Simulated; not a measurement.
Stepwise reaction of `OB(S)S` with methanol, as a gas-phase model of exchange steps in deposition or etching. ΔE in kJ/mol.

Program: an electronic-structure code. Geometries: PBE0-D4/def2-TZVP. ΔE: electronic, gas phase. CBS: MP2 limit from def2 TZ/QZ plus the TZ coupled-cluster correction, frozen cores. This one scheme is used for every species. DFT in def2-TZVPP. B3LYP here is the variant with VWN-RPA as its local correlation; programs differ in this. One conformer a species, not always the lowest.

```csv
step,reaction,PBE-D4,B3LYP-D4,ωB97M-V,CCSD(T)/CBS
1,`OB(S)S` + CH₃OH → `COB(O)S` + H₂S,-58.1,-70.2,-71.1,-67.9
2,`COB(O)S` + CH₃OH → `COB(O)OC` + H₂S,-53.7,-66.9,-66.2,-64.3
```

Problem. By hand: ΔE of the 2 steps together at CCSD(T)/CBS.

Solution. (-67.9) + (-64.3) = -132.2 kJ/mol, or -66.1 kJ/mol a step.

In ΔE the steps differ by no more than 3.6 kJ/mol. All are downhill at CCSD(T)/CBS. PBE-D4 differs from CCSD(T)/CBS by 9.8 to 10.6 kJ/mol a step. Isolated molecules leave out the surface, adducts and barriers. Largest T1 diagnostic: 0.013.

Wall-clock times of runs on species here (3 to 13 atoms): PBE-D4/def2-TZVPP single point (5 runs), 0.2 to 3.4 s each; PBE0-D4/def2-TZVP vibrational analysis (3 runs), 2.9 s to 1.9 min each. They ran on 2 to 4 threads of AMD EPYC 7R13 or Intel Xeon 6975P-C (where recorded). Some hosts were shared, and the program was a development build.
